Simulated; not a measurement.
The numbers below are computed, except where a source is named.
Rn+, configuration [Hg] 6p4.5 7s0.5 (fractional occupations, a model configuration).

Code: a radial shooting solver on a logarithmic mesh with Libxc functionals. Model: scalar-relativistic Kohn-Sham, LDA (Slater exchange, Perdew-Wang correlation), spin-polarised, spherical densities, point nucleus; open shells are filled with parallel spins first (spin-orbit coupling, left out, can overturn this in heavy ions).

Energy parts (eV):
total: -640657.94
kinetic: 735085.82
electron-nucleus: -1607269.09
Hartree: 242600.44
exchange-correlation: -11075.11

Orbitals (lengths in bohr, moments of r in powers of bohr):
orbital  occ.  eigenvalue (eV)      <r>       <r^4>
1s up       1        -98589.02  0.01504   2.781e-07
1s down     1        -98588.97  0.01504   2.781e-07
2s up       1        -17963.37  0.06325  0.00003934
2s down     1        -17963.35  0.06325  0.00003934
2p up       3        -15233.36  0.05801  0.00003378
2p down     3        -15233.33  0.05801  0.00003378
3s up       1        -4413.913   0.1632    0.001401
3s down     1        -4413.888   0.1632    0.001401
3p up       3        -3642.415   0.1660    0.001601
3p down     3        -3642.387   0.1660    0.001601
3d up       5        -2903.777   0.1506    0.001229
3d down     5        -2903.751   0.1506    0.001229
4s up       1        -1060.272   0.3568     0.02962
4s down     1        -1060.232   0.3568     0.02962
4p up       3        -807.7294   0.3819     0.04026
4p down     3        -807.6860   0.3819     0.04025
4d up       5        -530.7362   0.3990     0.05241
4d down     5        -530.6887   0.3990     0.05240
4f up       7        -228.6084   0.4072     0.07194
4f down     7        -228.5576   0.4072     0.07191
5s up       1        -213.4045   0.7680      0.6184
5s down     1        -213.2974   0.7679      0.6179
5p up       3        -139.4062   0.8704       1.058
5p down     3        -139.2833   0.8700       1.054
5d up       5         -57.9247    1.076       2.792
5d down     5         -57.6911    1.073       2.750
6s up       1         -33.2526    1.822       20.35
6s down     1         -32.4421    1.817       20.17
6p up       3         -18.0800    2.308       55.61
6p down   1.5         -17.1686    2.312       56.56
7s up     0.5          -6.9337    4.628       830.6
7s down     0          -6.3941    4.741       929.0

The highest occupied level is 7s up at -6.934 eV. Spin moment in Bohr magnetons: 2. The density falls to 0.001 e/bohr^3 at r = 4.54 bohr.

Run time: the calculation behind this needed 0.45 s on one thread (processor not recorded).
